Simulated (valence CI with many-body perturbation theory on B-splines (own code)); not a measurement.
Energy levels of At XXXVI

Calculated by configuration interaction combined with many-body perturbation theory (CI+MBPT): four valence electrons over a frozen Dirac-Fock core [Kr] 4d10, a basis of 7 s, 7 p, 7 d, 7 f, 4 g, 2 h functions for each j, with the one-electron correlation potential Σ1, the two-electron term Σ2, the three-electron term Σ3, Breit, model QED; selected CI, second order for the rest, scaled by the run's own slope (own B-spline code, finite nucleus).

The last digits are not significant, and no measured levels were compared; by estimate large intervals hold to a few tenths of a per cent, small ones and those within an open d or f shell to about a per cent. Excitations out of the core, of the other parity, are not computed and may begin above about 213 eV (a cautious bound); beyond it only levels of the ground parity were kept, without lifetimes.

Levels 1 to 45 of 123, with energies above the lowest level, (4f5/2^4) J=4. "Leading %" is the weight of the configuration and term that name the level; weights of strongly mixed levels are sums over their largest components and can fall short. In the jj column 3d3/2^4 stands for four electrons in 3d with j = 3/2.

```
No.  Configuration  Term   J  E (cm⁻¹)  Leading %              Leading jj  Second component
  1            4f4    5I   4       0.0         59          4f5/2^4 (82 %)       30 % 4f4 3H
  2            4f4    3F   2     41965         32          4f5/2^4 (94 %)       19 % 4f4 3D
  3            4f4    5I   5     47000         81    4f5/2^3 4f7/2 (89 %)       16 % 4f4 3H
  4            4f4    5I   6     73793         60    4f5/2^3 4f7/2 (68 %)       27 % 4f4 3K
  5            4f4    3G   4     76174         25    4f5/2^3 4f7/2 (78 %)       24 % 4f4 5I
  6            4f4    5F   1     80012         68    4f5/2^3 4f7/2 (95 %)       28 % 4f4 3D
  7            4f4    3K   7     85906         37    4f5/2^3 4f7/2 (79 %)       28 % 4f4 5I
  8            4f4    5F   3     90749         40    4f5/2^3 4f7/2 (94 %)       34 % 4f4 3G
  9            4f4    5G   2     93528         46    4f5/2^3 4f7/2 (94 %)       16 % 4f4 5F
 10            4f4    3K   8     93691         30    4f5/2^3 4f7/2 (87 %)       22 % 4f4 3M
 11            4f4    5G   3     97700         48    4f5/2^3 4f7/2 (96 %)       21 % 4f4 3F
 12            4f4    5S   2    101770         34    4f5/2^3 4f7/2 (84 %)       29 % 4f4 3P
 13            4f4    3G   5    115760         29    4f5/2^3 4f7/2 (77 %)       15 % 4f4 3H
 14            4f4    3P   0    115860         50          4f5/2^4 (88 %)       44 % 4f4 5D
 15            4f4    3K   6    122580         55  4f5/2^2 4f7/2^2 (77 %)       33 % 4f4 5I
 16            4f4    5F   4    130570         49  4f5/2^2 4f7/2^2 (49 %)       14 % 4f4 5G
 17            4f4    5I   7    133370         50  4f5/2^2 4f7/2^2 (68 %)       44 % 4f4 3L
 18            4f4    5I   8    142510         41  4f5/2^2 4f7/2^2 (73 %)       40 % 4f4 3M
 19            4f4    5G   4    150690         50  4f5/2^2 4f7/2^2 (85 %)       25 % 4f4 3H
 20            4f4    5F   2    154430         41  4f5/2^2 4f7/2^2 (88 %)       25 % 4f4 1D
 21            4f4    5D   1    155150         75    4f5/2^3 4f7/2 (89 %)       24 % 4f4 3P
 22            4f4    3G   3    156410         47  4f5/2^2 4f7/2^2 (95 %)       24 % 4f4 5G
 23            4f4    3F   4    157350         29    4f5/2^3 4f7/2 (68 %)       20 % 4f4 3H
 24            4f4    5G   5    158430         32  4f5/2^2 4f7/2^2 (62 %)       18 % 4f4 3H
 25            4f4    5F   5    161020         38  4f5/2^2 4f7/2^2 (66 %)       34 % 4f4 3I
 26            4f4    3F   2    161210         31  4f5/2^2 4f7/2^2 (80 %)       25 % 4f4 5S
 27            4f4    3P   1    164020         64  4f5/2^2 4f7/2^2 (91 %)       19 % 4f4 5F
 28            4f4    5G   6    167110         36    4f5/2^3 4f7/2 (57 %)       35 % 4f4 3H
 29            4f4    5D   3    168680         30  4f5/2^2 4f7/2^2 (69 %)       26 % 4f4 3D
 30            4f4    3M   9    171060         68  4f5/2^2 4f7/2^2 (99 %)       32 % 4f4 3L
 31            4f4    3L   8    171440         65  4f5/2^2 4f7/2^2 (95 %)       31 % 4f4 1L
 32            4f4    3H   5    176240         49  4f5/2^2 4f7/2^2 (73 %)       28 % 4f4 5G
 33            4f4    3P   0    176250         92  4f5/2^2 4f7/2^2 (97 %)        7 % 4f4 5D
 34            4f4    3F   4    176570         49  4f5/2^2 4f7/2^2 (80 %)       17 % 4f4 1G
 35            4f4    3F   2    179600         31  4f5/2^2 4f7/2^2 (86 %)       21 % 4f4 5G
 36            4f4    3I   6    182030         58  4f5/2^2 4f7/2^2 (89 %)       31 % 4f4 3H
 37            4f4    5D   2    183920         44  4f5/2^2 4f7/2^2 (61 %)       19 % 4f4 3F
 38            4f4    3I   7    190710         53  4f5/2^2 4f7/2^2 (88 %)       28 % 4f4 1K
 39            4f4    3H   6    198030         50  4f5/2^2 4f7/2^2 (62 %)       28 % 4f4 1I
 40            4f4    3F   3    198530         33  4f5/2^2 4f7/2^2 (62 %)       28 % 4f4 3D
 41            4f4    3K   7    199310         62    4f5/2 4f7/2^3 (82 %)       18 % 4f4 5I
 42            4f4    3M  10    201040         66  4f5/2^2 4f7/2^2 (86 %)       34 % 4f4 1N
 43            4f4    3H   4    205560         27  4f5/2^2 4f7/2^2 (72 %)       25 % 4f4 3G
 44            4f4    5I   8    206940         35    4f5/2 4f7/2^3 (70 %)       29 % 4f4 3M
 45            4f4    3K   6    209630         44  4f5/2^2 4f7/2^2 (61 %)       36 % 4f4 5G
```

Where two levels of one J and parity lie close, their mixing, g and order are uncertain.

The ionisation energy to 4f3 4I°_9/2 of the next ion comes out as 1433.6 eV (NIST: 1450 ± 70 eV (theoretical)). All 123 levels together are meant to be complete up to 1718100 cm⁻¹.

Time and hardware: the calculation behind this took 3.6 min of wall time on one thread of Intel Xeon at 2.3 GHz. The host was shared with other jobs, which can slow a run.
